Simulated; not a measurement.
Consider the substitution at a C–S bond: `C[S][Mg][S]C` + `[OH][GeH2][SH]` → `C[O][GeH2][SH]` + `C[S][Mg][SH]`.

Calculated with an electronic-structure code (gas phase, PBE0-D4/def2-TZVP geometries, no zero-point term in ΔE). CCSD(T)/CBS adds triple-zeta CCSD(T) − MP2 to the extrapolated MP2 energy (def2 sets, frozen cores). DFT in def2-TZVPP. For Ge, Mg outer-core shells are correlated without core-valence functions, which leaves a few kJ/mol of doubt a bond. Scalar relativity is left out up to krypton. Each species was taken in one conformer, which may not be the lowest.

**Question.** Is it downhill or uphill in electronic energy at CCSD(T)/CBS, and by how much? (Best estimate.)

**Answer.** The calculation gave: Uphill: ΔE = +22.1 kJ/mol.

**Question.** What do these levels give: PBE-D4, r2SCAN-D4, PBE0-D4, ωB97X-V, ωB97M-V, B2PLYP, PBE0, MP2/def2-TZVPP, SCS-MP2/def2-TZVPP, CCSD(T)/def2-TZVPP, HF/CBS(def2), CCSD/CBS(def2)? (Estimate.)

**Answer.** The calculation gave: PBE-D4 21.8, r2SCAN-D4 19.4, PBE0-D4 21.6, ωB97X-V 16.8, ωB97M-V 19.1, B2PLYP 19.6, PBE0 22.7, MP2/def2-TZVPP 23.0, SCS-MP2/def2-TZVPP 19.8, CCSD(T)/def2-TZVPP 17.4, HF/CBS(def2) 12.8, CCSD/CBS(def2) 21.2 kJ/mol.

Largest T1 diagnostic among the species: 0.012.

In def2-TZVPP, CCSD(T) changes the Hartree–Fock value by +4.6 kJ/mol (the triples alone add +0.9 kJ/mol) and MP2 changes it by +10.2 kJ/mol.

Wall times of runs on species here (7 to 11 atoms): PBE-D4/def2-TZVPP single point (4 runs), 1.7 to 3.8 s each; B97M-V/def2-TZVPP single point (2 runs), 5 to 11 s each; wB97M-V/def2-TZVPP single point (4 runs), 6.5 to 15 s each; PBE0-D4/def2-TZVP vibrational analysis (2 runs), 89 to 94 s each. They ran on 2 to 4 threads of various AMD EPYC, Arm Neoverse and Intel Xeon processors. The hosts were shared with other jobs. The program was a development build.
